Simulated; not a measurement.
Reaction (SMILES): COB(Br)OC + 5 [H][H] (H2) -> B (BH3) + Br (HBr) + 2 C (CH4) + 2 O (H2O)
Structures are relaxed separately at B3LYP-D3(BJ)/def2-TZVP, one conformer each, not searched for the lowest.
Geometry of the first species:
```
B
O 1 1.3438
O 1 1.3438 2 118.59
C 3 1.4227 1 125.48 2 -180.00
H 4 1.0879 3 106.90 1 -180.00
H 4 1.0906 5 109.57 3 120.23
H 4 1.0906 5 109.57 6 119.53
C 2 1.4227 1 125.48 3 180.00
H 8 1.0879 2 106.90 1 180.00
H 8 1.0906 9 109.57 2 -120.23
H 8 1.0906 9 109.57 10 -119.53
Br 1 1.9746 2 120.70 8 0.00
```
Charge 0, spin multiplicity 1.

Quantity: energy of full hydrogenation (electronic energy difference), in kcal/mol. Cores are frozen in the correlated levels unless marked. Spin-orbit coupling is left out. Frozen are the shells of the preceding noble gas and the d and f shells that filled before the atom's block. Non-relativistic. Basis-set limits of correlation are two-point, X^-3; Hartree-Fock from the larger set.

CCSD(T)/CBS(cc-pVTZ,cc-pVQZ) gives 14.2 kcal/mol.

Task: Another calculation gave 11.2 kcal/mol. Which level was it?
(A) HSE06/def2-TZVPD
(B) BHLYP/def2-TZVPD
(C) SVWN5/def2-TZVPD
(D) B2GP-PLYP/def2-TZVPD

Result: A, HSE06/def2-TZVPD. The others give 8.1 (BHLYP), 25.1 (SVWN5), 15.0 (B2GP-PLYP) kcal/mol.
